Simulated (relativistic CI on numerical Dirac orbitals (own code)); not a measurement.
## No III: computed level list

Method of calculation: Dirac-Coulomb-Breit CI, KLI orbitals optimised for each configuration, model QED, valence Slater integrals scaled by 0.85, P86 correlation energy added to each configuration (own radial code, finite nucleus).

Configurations in the expansion (outside the closed core [Xe] 4f14 5d10 6s2): 5f14 6p6, 5f13 6p6 7s, 5f13 6p6 6d, 5f13 6p6 7p, 5f13 6p6 8s, 5f14 6p5 6d, 5f13 6p6 6f, 5f13 6p6 7d, 5f13 6p6 8p, 5f13 6p6 8d, 5f13 6p6 7f, 5f13 6p6 5g. Double excitations out of closed p, d and f shells are left out; levels of such configurations are missing from the list, as are those of other unlisted configurations, and high levels can miss mixing partners.

```tsv
No.	Configuration	Term	J	E (cm⁻¹)	%	jj configuration (%)
1	5f14 6p6	1S	0	0.0	100	closed (100)
2	5f13 6p6 7s	3F°	4	35339.0	99	5f7/2^7 7s (99)
3	5f13 6p6 7s	1F°	3	35999.1	54	5f7/2^7 7s (99)
4	5f13 6p6 6d	3P°	2	43078.3	87	5f7/2^7 6d3/2 (83)
5	5f13 6p6 6d	3H°	5	47394.7	54	5f7/2^7 6d3/2 (97)
6	5f13 6p6 6d	3D°	3	49886.2	60	5f7/2^7 6d3/2 (89)
7	5f13 6p6 6d	3H°	6	50215.5	100	5f7/2^7 6d5/2 (100)
8	5f13 6p6 6d	3F°	4	51564.6	44	5f7/2^7 6d3/2 (93)
9	5f13 6p6 6d	1D°	2	51782.4	46	5f7/2^7 6d5/2 (74)
10	5f13 6p6 6d	3P°	1	52958.9	71	5f7/2^7 6d5/2 (76)
11	5f13 6p6 7s	3F°	2	53974.8	86	5f5/2^5 5f7/2^8 7s (86)
12	5f13 6p6 7s	3F°	3	54234.7	54	5f5/2^5 5f7/2^8 7s (96)
13	5f13 6p6 6d	3F°	4	54787.2	46	5f7/2^7 6d5/2 (93)
14	5f13 6p6 6d	1F°	3	55338.3	42	5f7/2^7 6d5/2 (89)
15	5f13 6p6 6d	3G°	5	55756.8	87	5f7/2^7 6d5/2 (97)
16	5f13 6p6 6d	3P°	0	64167.6	100	5f5/2^5 5f7/2^8 6d5/2 (100)
17	5f13 6p6 6d	3H°	4	65216.2	85	5f5/2^5 5f7/2^8 6d3/2 (94)
18	5f13 6p6 6d	1D°	2	67400.1	42	5f5/2^5 5f7/2^8 6d3/2 (93)
19	5f13 6p6 6d	3D°	1	69005.2	75	5f5/2^5 5f7/2^8 6d5/2 (90)
20	5f13 6p6 6d	3H°	5	69815.4	45	5f5/2^5 5f7/2^8 6d5/2 (99)
21	5f13 6p6 6d	3G°	3	71085.9	60	5f5/2^5 5f7/2^8 6d3/2 (99)
22	5f13 6p6 6d	3F°	2	71237.2	51	5f5/2^5 5f7/2^8 6d5/2 (94)
23	5f13 6p6 6d	3F°	3	73275.2	44	5f5/2^5 5f7/2^8 6d5/2 (98)
24	5f13 6p6 6d	3G°	4	74050.3	54	5f5/2^5 5f7/2^8 6d5/2 (96)
25	5f13 6p6 6d	1P°	1	74342.0	81	5f5/2^5 5f7/2^8 6d3/2 (76)
26	5f13 6p6 7p	3D	3	74457.4	63	5f7/2^7 7p1/2 (99)
27	5f13 6p6 7p	3G	4	74764.1	44	5f7/2^7 7p1/2 (100)
28	5f13 6p6 7p	3G	5	87493.7	100	5f7/2^7 7p3/2 (100)
29	5f13 6p6 7p	1D	2	87694.4	51	5f7/2^7 7p3/2 (100)
30	5f13 6p6 7p	1F	3	88437.1	41	5f7/2^7 7p3/2 (98)
31	5f13 6p6 7p	3F	4	89101.5	75	5f7/2^7 7p3/2 (100)
32	5f13 6p6 7p	3G	3	92787.3	74	5f5/2^5 5f7/2^8 7p1/2 (99)
33	5f13 6p6 7p	1D	2	93296.8	40	5f5/2^5 5f7/2^8 7p1/2 (99)
34	5f13 6p6 7p	3D	1	105054.2	100	5f5/2^5 5f7/2^8 7p3/2 (100)
35	5f13 6p6 7p	3G	4	106036.8	53	5f5/2^5 5f7/2^8 7p3/2 (100)
36	5f13 6p6 7p	3F	2	106643.3	59	5f5/2^5 5f7/2^8 7p3/2 (99)
37	5f13 6p6 7p	3F	3	107211.1	52	5f5/2^5 5f7/2^8 7p3/2 (100)
38	5f13 6p6 8s	3F°	4	121001.0	100	5f7/2^7 8s (100)
39	5f13 6p6 8s	1F°	3	121190.4	56	5f7/2^7 8s (100)
40	5f13 6p6 7d	3P°	2	128216.3	75	5f7/2^7 7d3/2 (93)
41	5f13 6p6 7d	3H°	5	128801.7	50	5f7/2^7 7d3/2 (98)
42	5f13 6p6 7d	3D°	3	129284.2	52	5f7/2^7 7d3/2 (97)
43	5f13 6p6 7d	3G°	4	129609.6	43	5f7/2^7 7d3/2 (98)
44	5f13 6p6 7d	3H°	6	130101.0	100	5f7/2^7 7d5/2 (100)
45	5f13 6p6 7d	1D°	2	130349.1	56	5f7/2^7 7d5/2 (93)
46	5f13 6p6 7d	3F°	4	130988.6	56	5f7/2^7 7d5/2 (98)
47	5f13 6p6 7d	1F°	3	131058.2	49	5f7/2^7 7d5/2 (97)
48	5f13 6p6 7d	3G°	5	131181.0	88	5f7/2^7 7d5/2 (98)
49	5f13 6p6 7d	1P°	1	131290.3	48	5f7/2^7 7d5/2 (98)
50	5f13 6p6 8p	3D	3	135355.0	63	5f7/2^7 8p1/2 (99)
51	5f13 6p6 8p	3G	4	135475.1	44	5f7/2^7 8p1/2 (99)
52	5f13 6p6 8s	3F°	2	139248.4	100	5f5/2^5 5f7/2^8 8s (100)
53	5f13 6p6 6f	3S	1	139249.4	58	5f7/2^7 6f5/2 (64)
54	5f13 6p6 8s	3F°	3	139378.3	56	5f5/2^5 5f7/2^8 8s (100)
55	5f13 6p6 6f	1P	1	139635.8	47	5f7/2^7 6f7/2 (64)
56	5f13 6p6 6f	3P	2	139647.3	59	5f7/2^7 6f5/2 (71)
57	5f13 6p6 6f	1I	6	139722.3	52	5f7/2^7 6f5/2 (95)
58	5f13 6p6 6f	3I	7	139737.5	100	5f7/2^7 6f7/2 (100)
59	5f13 6p6 6f	3D	3	139926.6	71	5f7/2^7 6f7/2 (63)
60	5f13 6p6 8p	3G	5	140072.8	62	5f7/2^7 8p3/2 (62)
61	5f13 6p6 6f	1D	2	140114.7	53	5f7/2^7 6f7/2 (72)
62	5f13 6p6 6f	1F	3	140161.5	43	5f7/2^7 6f5/2 (62)
63	5f13 6p6 6f	3F	4	140200.9	73	5f7/2^7 6f7/2 (54)
64	5f13 6p6 6f	1H	5	140271.5	48	5f7/2^7 6f5/2 (86)
65	5f13 6p6 6f	3H	6	140323.2	92	5f7/2^7 6f7/2 (95)
66	5f13 6p6 6f	1G	4	140345.7	53	5f7/2^7 6f5/2 (56)
67	5f13 6p6 8p	1D	2	140352.3	54	5f7/2^7 8p3/2 (97)
68	5f13 6p6 6f	3G	5	140485.5	53	5f7/2^7 6f7/2 (57)
69	5f13 6p6 8p	1F	3	140692.8	43	5f7/2^7 8p3/2 (92)
70	5f13 6p6 8p	3F	4	140945.1	72	5f7/2^7 8p3/2 (95)
```

Energies count from the lowest computed level; ° marks odd parity. Filled j subshells are mostly left out of the jj labels.

The mean weight of the leading LS term, summed over parents, in these 70 levels is 64 %, and that of the leading jj configuration (from the same eigenvectors) 91 %, so jj coupling describes them better and the LS labels are nominal.

Correlation outside the listed configurations is missing or only estimated: errors of thousands of cm⁻¹ between configurations and terms are usual at this charge. Rates and lifetimes follow the computed energies and can be off by large factors. The fine structure of a lone outer electron comes out too small, for d and f at times inverted, and misplaced configurations move strength between like terms.

LS names give the leading component of a level, which can be under half, so a name can repeat, a term be missing and a line seem to break the LS rules.

Time and hardware: the run behind this took 2.5 s on one thread of Intel Xeon Platinum 8375C (Ice Lake). The host was shared with other jobs.
